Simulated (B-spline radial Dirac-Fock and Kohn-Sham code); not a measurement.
Compton profile of No²⁷⁺

System: the No²⁷⁺ ion, configuration [Xe] 4f14 5d7.

The run's input, task.json:

```json
{"items": [{
  "Z": 102,
  "q": 27,
  "cfg": [[1, 0, 2], [2, 0, 2], [2, 1, 6], [3, 0, 2], [3, 1, 6], [3, 2, 10], [4, 0, 2], [4, 1, 6], [4, 2, 10], [4, 3, 14], [5, 0, 2], [5, 1, 6], [5, 2, 7]],
  "A": 259,
  "rrms": 5.8989,
  "do": ["scatter"],
  "s": [0.0, 0.06, 0.07, 0.09, 0.12, 0.15, 0.19, 0.24, 0.3, 0.37, 0.47, 0.59, 0.75, 0.94, 1.18, 1.49, 1.88, 2.36, 2.98, 3.75, 4.72, 5.94, 7.49],
  "pz": [0, 0.1, 0.13, 0.18, 0.23, 0.31, 0.41, 0.54, 0.71, 0.94, 1.2, 1.7, 2.2, 2.9, 3.8, 5.1, 6.7, 8.9, 12.0, 16.0, 21.0],
  "hv_scatter": [1000, 2000, 20000, 30000, 100000, 200000, 500000, 1000000]
}]}
```

Command: `python xray_run.py task.json out`

Model: the impulse approximation on configuration-average Dirac-Fock orbitals. Program: a radial finite-basis atomic code. pz is in atomic units of momentum; subshell profiles are per electron, for a selection of subshells; open shells are spread over both j values by their weights.

| pz | J total | J 1s1/2 | J 2s1/2 | J 5s1/2 | J 5d5/2 |
| --- | --- | --- | --- | --- | --- |
| 0 | 4.070 | 0.00624 | 0.0227 | 0.177 | 0.102 |
| 0.41 | 4.057 | 0.00624 | 0.0227 | 0.171 | 0.102 |
| 0.54 | 4.047 | 0.00624 | 0.0227 | 0.168 | 0.102 |
| 0.71 | 4.031 | 0.00624 | 0.0227 | 0.161 | 0.102 |
| 0.94 | 4.000 | 0.00624 | 0.0226 | 0.150 | 0.102 |
| 1.2 | 3.955 | 0.00624 | 0.0226 | 0.136 | 0.102 |
| 1.7 | 3.829 | 0.00624 | 0.0225 | 0.105 | 0.101 |
| 2.2 | 3.652 | 0.00624 | 0.0224 | 0.0753 | 0.0977 |
| 2.9 | 3.332 | 0.00623 | 0.0223 | 0.0441 | 0.0876 |
| 3.8 | 2.866 | 0.00622 | 0.0220 | 0.0259 | 0.0646 |
| 5.1 | 2.295 | 0.00621 | 0.0214 | 0.0228 | 0.0293 |
| 6.7 | 1.855 | 0.00619 | 0.0206 | 0.0181 | 0.00947 |
| 8.9 | 1.414 | 0.00614 | 0.0191 | 0.00664 | 0.00707 |
| 12 | 0.9179 | 0.00606 | 0.0166 | 0.00318 | 0.00424 |
| 16 | 0.5549 | 0.00593 | 0.0132 | 0.00227 | 0.00103 |
| 21 | 0.3296 | 0.00572 | 0.00909 | 0.000597 | 0.000564 |

J(0) = 4.070. The 5p3/2 subshell gives the largest part, 12 %.

Mean momentum ⟨p⟩ by subshell (a.u.): 1s1/2 138, 2s1/2 48.9, 2p1/2 62.8, 2p3/2 46.7, 3s1/2 23.7, 3p1/2 28.1, 3p3/2 23.3, 3d3/2 28.0, 3d5/2 26.7, 4s1/2 12.8, 4p1/2 14.5, 4p3/2 12.5, 4d3/2 14.2, 4d5/2 13.6, 4f5/2 15.2, 4f7/2 14.9, 5s1/2 7.08, 5p1/2 7.71, 5p3/2 6.93, 5d3/2 7.46, 5d5/2 7.26.

Values without a named source are computed, but for edge energies of neutral atoms, which are taken from tables.
